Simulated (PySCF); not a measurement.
Al(H)2(F)(HNMe2) (C2H9AlFN), SMILES CNC.[F][AlH2] (of its parts, which are bonded in the computed structure), neutral, multiplicity 1.

Geometry: PBE0-D3(BJ)/def2-SVP.

These are IEF-PCM-PBE0/def2-SVP in PySCF values and carry that method's errors.

The values are the electrostatic part of the solvation free energy, E(continuum) − E(gas) at the gas-phase geometry, in a cavity of scaled van der Waals radii (PySCF's table); cavitation and dispersion terms are not included. A continuum can't describe solvent molecules that bind to the metal. In vacuum the orbital gap is 8.18 eV. The dipole moment in vacuum is 5.69 D.

Computed values in water (ε = 78.36), cyclohexanone (ε = 15.62), acetonitrile (ε = 35.69):
```tsv
solvent	ε	ΔG(elec) (kcal/mol)	dipole (D)	gap (eV)
water	78.36	-11.3	6.74	8.86
cyclohexanone	15.62	-10.5	6.66	8.84
acetonitrile	35.69	-11.1	6.72	8.86
```
